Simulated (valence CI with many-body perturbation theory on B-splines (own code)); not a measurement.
Which ion has this spectrum?

A relativistic CI+MBPT calculation for an atom or ion with 73 electrons gives these levels (eV):

```tsv
J	Parity	E	g
5/2	even	0.000	1.28
5/2	even	16.209	1.34
7/2	even	19.318	1.17
3/2	even	19.696	1.15
11/2	even	20.090	1.11
9/2	even	21.178	1.14
5/2	even	22.011	1.13
1/2	even	22.857	1.76
7/2	even	23.157	1.07
3/2	even	27.522	0.80
5/2	even	35.313	1.33
7/2	even	37.605	1.22
11/2	even	38.123	1.10
9/2	even	38.457	1.15
```

The energies are calculated, and their last digits are not significant.

(1) Which is it?
A. Md28+
B. No29+
C. Rf31+
D. Fm27+

Answers

(1) A. Md28+, ground level (5d3/2^4 5d5/2) J=5/2.

Timing: the calculation behind this needed 5.6 min (wall time) on one thread of Arm Neoverse V1. The host was shared with other jobs.
